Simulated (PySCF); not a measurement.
Bonds: B1-C2, B1-C9, B1-F16, C2-C3, C9-C10. C2 carries H4, H5; C3 carries H6, H7, H8; C9 carries H11, H12; C10 carries H13, H14, H15.

Method: geometry: PBE0-D3(BJ)/def2-SVP, shieldings: GIAO KT2/pcSseg-1, in PySCF 2.14.0 with density-fitted response routines (single conformer, fast rotation and ring inversion assumed for equivalent nuclei, no relativistic terms, isolated molecule).

δ = σ(ref) − σ, references computed at the same level: TMS for 13C, 1H; 11B against BF3·OEt2; 19F against CFCl3.

```csv
atoms,nucleus,count,δ (ppm)
F16,19F,1,?
C2/C9,13C,2,15.6
C3/C10,13C,2,8.6
H6/H7/H8/H13/H14/H15,1H,6,?
B1,11B,1,56.3
H4/H5/H11/H12,1H,4,0.82
```

Complete the table.

Answers


- H6/H7/H8/H13/H14/H15: 0.96 ppm, hydrogen on a carbon bonded to C
- F16: -38.2 ppm, fluorine bonded to B

A carbon bonded to boron is broadened by the quadrupolar boron nucleus and is often missing from a measured spectrum. Shifts are as computed. Against solution values, carbons near 30 ppm lie about +2 ppm off and those near 130 ppm about -5 ppm. Of 1211 compounds with measured shifts, 218 miss one by over three times the rms of a fit or turn the order of signals round; such compounds aren't used in these exercises. Unscaled 19F shifts against computed CFCl3 carry errors that often reach 10 to 50 ppm.

Time and hardware: the KT2/pcSseg-1 NMR shielding run behind this (16 atoms in its input) took 30 s of wall time on one thread of Arm Neoverse N1, with a peak memory of 0.66 GiB. The host was shared with other jobs.
